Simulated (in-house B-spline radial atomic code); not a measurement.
Whole-atom quantities along the 71-electron series, configuration [Xe] 4f14 5d3. Breit and QED terms are first order and not part of the total energy; the density at the nucleus is averaged over the nuclear charge. Computed with a radial B-spline atomic code at the basis-set limit: Dirac-Hartree-Fock, average of the configuration, finite nuclei.

| ion | Z | E/Z² (Eh) | Σ<r²> (bohr²) | n(0)/Z³ (bohr⁻³) | Lamb diamagnetic shielding (ppm) | repulsion over attraction | Breit energy (eV) | self-energy (eV) | vacuum polarisation (eV) | Dirac less non-relativistic energy (Eh) |
| --- | --- | --- | --- | --- | --- | --- | --- | --- | --- | --- |
| Md30+ | 101 | -3.4718 | 7.8501 | 11.039 | 16090.9 | 0.11061 | 1400.78 | 1403.13 | -384.83 | -3762.41 |
| No31+ | 102 | -3.492 | 7.5731 | 11.661 | 16390.6 | 0.10924 | 1453.59 | 1469.73 | -410.33 | -3951.9 |
| Lr32+ | 103 | -3.5123 | 7.3104 | 12.263 | 16696.4 | 0.10787 | 1508.06 | 1539.54 | -437.33 | -4149.45 |
| Rf33+ | 104 | -3.5328 | 7.0609 | 12.97 | 17010.1 | 0.1065 | 1564.35 | 1612.89 | -466.52 | -4356.43 |
| Db34+ | 105 | -3.5535 | 6.8237 | 13.727 | 17331.4 | 0.10514 | 1622.49 | 1690.05 | -497.78 | -4572.79 |
| Sg35+ | 106 | -3.5744 | 6.598 | 14.538 | 17660.8 | 0.10377 | 1682.55 | 1771.33 | -531.28 | -4798.97 |
| Bh36+ | 107 | -3.5956 | 6.3831 | 15.407 | 17998.7 | 0.1024 | 1744.59 | 1857.06 | -567.22 | -5035.41 |

(1) With what power of Z does the column «vacuum polarisation (eV)» change over this range?

Answers

(1) A fit of the logarithm of its size against log Z from Z = 101 to 107 has slope 6.72.

Cost: 14 timed runs behind this needed 0.07 to 1.3 s of wall time each (median 0.53 s), on one thread (processor not recorded).
